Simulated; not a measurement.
The numbers below are computed, except where a source is named.
The nuclear charge of neutral neptunium is varied continuously with 93 electrons held in [Rn] 5f4 6d1 7s2. Level of theory: Dirac Kohn-Sham, PBEsol, spin-unpolarised, spherical densities, finite nucleus; open shells are shared between the two j in proportion to 2j + 1; Fermi nuclear charge, rms radius 5.7436 fm (a radial shooting solver on a logarithmic mesh with Libxc functionals). By the Hellmann-Feynman theorem dE/dZ = E(electron-nucleus)/Z, the electronic potential at the nucleus (averaged over a nucleus of fixed radius).

\begin{tabular}{lrrrrr}
Z & E (hartree) & E(electron-nucleus)/Z (hartree) & HOMO & e(HOMO) (eV) & <r> HOMO (bohr) \\ \hline
92.8 & -28692.8462 & -799.106 & 6d5/2 & -0.913 & 3.588 \\
92.9 & -28772.8335 & -800.640 & 6d5/2 & -1.492 & 3.452 \\
93 & -28852.9742 & -802.175 & 6d5/2 & -2.106 & 3.339 \\
93.1 & -28933.2686 & -803.712 & 6d5/2 & -2.749 & 3.241 \\
93.2 & -29013.7166 & -805.250 & 6d5/2 & -3.421 & 3.155 \\
93.3 & -29094.3186 & -806.790 & 6d5/2 & -4.118 & 3.079 \\
93.4 & -29175.0747 & -808.331 & 6d5/2 & -4.840 & 3.010 \\
93.5 & -29255.9850 & -809.875 & 6d5/2 & -5.585 & 2.947 \\
93.6 & -29337.0497 & -811.420 & 6d5/2 & -6.352 & 2.890 \\
93.7 & -29418.2690 & -812.967 & 6d5/2 & -7.140 & 2.837 \\
93.8 & -29499.6432 & -814.516 & 6d5/2 & -7.949 & 2.788 \\
93.9 & -29581.1723 & -816.067 & 6d5/2 & -8.776 & 2.742 \\
94 & -29662.8567 & -817.620 & 6d5/2 & -9.623 & 2.699 \\
\end{tabular}

The central difference of E at Z = 93 is -802.175 hartree, to compare with the third column; the second derivative is -15.4 hartree.

Time and hardware: 13 timed runs behind this needed 0.24 to 0.26 s of wall time each (median 0.25 s), on one thread (processor not recorded).
